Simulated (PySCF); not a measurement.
C₃H₁₀BNO₂Si₂.
SMILES: `[SiH3]N([B@H-]1OC=CC=[O+]1)[SiH3]`

Computed, not measured: TDDFT wB97X-D/def2-SVPD, vertical, gas phase, core orbitals frozen in the response (PySCF). The structure is a single PBE0-D3(BJ)/def2-SVP conformer in the gas phase; no vibrational or solvent corrections. Torsions of this conformer, `[SiH3:1][N:2]([SiH3:3])[B@H-:4]1[O:5][CH:6]=[CH:7][CH:8]=[O+:9]1`: Si1–N2–B4–O5 -57°.

Q: Predict the UV-vis stick spectrum at this level.

A: 

```tsv
state	E (eV)	E (kJ/mol)	λ (nm)	f	|μ| (D)	main configurations (H = HOMO, L = LUMO)
S1	4.28	413	289.7	0.058	1.90	H→L (91%)
S2	4.48	432	276.9	0.077	2.13	H-1→L (98%)
S3	5.10	492	243.2	0.021	1.03	H-5→L (51%), H-4→L (40%)
S4	5.88	567	210.8	0.018	0.90	H-3→L (93%)
S5	6.68	644	185.6	0.016	0.80	H-9→L (33%), H-6→L (28%), H-8→L (18%)
S6	6.71	647	184.8	0.0063	0.50	H→L+2 (38%), H→L+3 (24%), H→L+1 (18%)
S7	6.80	656	182.3	0.0094	0.60	H-5→L (31%), H-4→L (29%), H-7→L (25%)
S8	6.83	659	181.4	0.0045	0.42	H-2→L (62%), H-9→L (8%)
S9	7.22	697	171.6	0.031	1.06	H-6→L (51%), H-9→L (21%), H-2→L (17%)
S10	7.23	698	171.4	0.043	1.26	H→L+2 (38%), H→L+1 (21%), H→L+3 (20%)
```

Triplets, Tamm–Dancoff:

```csv
state,E (eV),λ (nm),"main configurations (H = HOMO, L = LUMO)"
T1,3.01,411.4,H-1→L (94%)
T2,3.98,311.5,H→L (92%)
T3,4.69,264.2,"H-5→L (48%), H-4→L (42%)"
T4,5.63,220.3,H-3→L (81%)
```

The lowest singlet comes at 290 nm (413 kJ/mol) in the ultraviolet; it is of moderate strength; its leading configuration is HOMO→LUMO (91%). The most intense listed level is S2 at 4.48 eV (277 nm, f = 0.077), 0.20 eV above S1. S9/S10 lie within about 0.01 eV of each other. Löwdin shares by element: HOMO nitrogen 50%, silicon 20%, hydrogen 6% or more (atoms not listed hold the other 25%); LUMO carbon 51% or more, oxygen 29% (atoms not listed hold the other 20%). The oscillator strengths of these states sum to 0.285; summed over the whole spectrum of an exact calculation they would give the number of electrons, 84 (Thomas–Reiche–Kuhn). The listed states span 2.95 eV, and the widest gap between neighbours is 0.80 eV (S4 to S5). Weighted by f, the mean energy of these states is 5.57 eV. All these states lie below the vertical ionisation energy of 8.94 eV (ΔSCF). Orbitals of the list HOMO-3 to LUMO+2 that lie within 0.01 eV of each other are written together with a slash and their weights summed (≥ marks a lower bound); for degenerate orbitals outside that list single weights are arbitrary. The window holds the lowest 10 singlets.

Hardware: one thread of an Intel Xeon at 2.50 GHz, no GPU, shared host with 64 logical CPUs at a one-minute load of 63. Cost: 13 min of wall time, 1.3 GiB resident at most.
